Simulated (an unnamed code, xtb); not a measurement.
## C2H10NSbSi: which of two isomers lies lower

Structure I: `C[N](C)[SbH][SiH3]`, a singlet. Structure II: `C[SiH2][NH][SbH][CH3]`, a singlet. Both are isolated molecules in the gas phase, relaxed with PBE0-D4/def2-SVP; the shapes shown needn't be the lowest conformers.

I (Å):

```xyz
15

C     0.6524    2.3496    0.8858
C     2.5475    1.8273   -0.4956
N     1.1087    1.8770   -0.3951
Sb    0.1309    2.4971   -2.1060
Si   -2.1512    1.4781   -1.4406
H     1.0903    1.7308    1.6918
H    -0.4412    2.2680    0.9733
H     0.9270    3.4062    1.1011
H     3.0499    2.8085   -0.3460
H     2.9540    1.1396    0.2697
H     2.8605    1.4390   -1.4774
H    -0.3718    4.0590   -1.5481
H    -2.0703   -0.0092   -1.5622
H    -3.1860    1.9816   -2.3977
H    -2.5783    1.8264   -0.0507
```

II (Å):

```tsv
atom	x (Å)	y (Å)	z (Å)
C	-1.2871	-0.1404	2.4661
C	2.1997	-0.9170	-1.4323
N	-0.7647	-0.5020	-0.4783
Sb	0.2521	-1.8576	-1.6289
Si	-1.8517	-0.8586	0.8250
H	-1.2250	0.9585	2.4159
H	-0.2927	-0.5247	2.7411
H	-1.9949	-0.3988	3.2703
H	-1.9084	-2.3525	0.9137
H	-3.2397	-0.3497	0.5580
H	-0.6367	0.4706	-0.7454
H	-0.0464	-1.0596	-3.1324
H	2.8798	-1.3017	-2.2071
H	2.6135	-1.1537	-0.4418
H	2.1107	0.1732	-1.5386
```

Problem. Estimate which is lower in electronic energy at CCSD(T)/def2-SVP + ΔMP2/def2-TZVPP, and by roughly how much.

Solution. The CCSD(T)/def2-SVP + ΔMP2/def2-TZVPP calculation puts structure II lower, by 37.9 kcal/mol.

How the difference moves with the method:

| level | geometry | E(II) − E(I) (kcal/mol) | departure from the last row (kcal/mol) | job, with rough time for the two |
| --- | --- | --- | --- | --- |
| PBE0-D4/def2-SVP | PBE0-D4/def2-SVP | −28.5 | +9.5 | optimisation, 4.4 min |
| HF/def2-SVP | PBE0-D4/def2-SVP | −34.0 | +3.9 | part of the CCSD(T) run |
| MP2/def2-SVP | PBE0-D4/def2-SVP | −32.6 | +5.3 | part of the CCSD(T) run |
| CCSD(T)/def2-SVP | PBE0-D4/def2-SVP | −29.7 | +8.2 | single point |
| CCSD(T)/def2-SVP + ΔMP2/def2-TZVPP | PBE0-D4/def2-SVP | −37.9 |  | single point, 1.8 min |

As drawn, II has 1 C–Si, 1 N–Si, 1 C–Sb, 1 N–H in place of 2 C–N, 1 Sb–Si, 1 Si–H.

None of the levels shown reverses the order. The largest departure from CCSD(T)/def2-SVP + ΔMP2/def2-TZVPP is that of PBE0-D4/def2-SVP, 9.5 kcal/mol. Levels run at GFN2-xTB geometries aren't shown. The last row adds to CCSD(T) the change of the MP2 difference between the two basis sets, here −8.2 kcal/mol, a large step that makes the value less sure.

With thermal terms from frequencies at re-optimised GFN2-xTB minima (ideal gas, soft modes damped towards free rotors, one conformer each, 298.15 K, 1 atm): on the last row, ΔE + ΔZPE = −37.6, ΔH = −37.3, ΔG = −38.5 kcal/mol.

The correlated steps freeze 12 core orbitals; the filled d shell of Sb is correlated, in a basis made for valence electrons. Atoms past krypton carry core potentials in the def2 sets and no spin–orbit term is included. Run with the unnamed code, xtb 6.7.1; the last row on 2 threads of Arm Neoverse V2 on a shared host.

Wall-clock times with 15 atoms in the input: unnamed code (10 runs), 0.52 s to 3 min each. They ran on 2 threads of Arm Neoverse V2. Each time covers all that its run computed. The machines were shared, and the unnamed code was a development build.
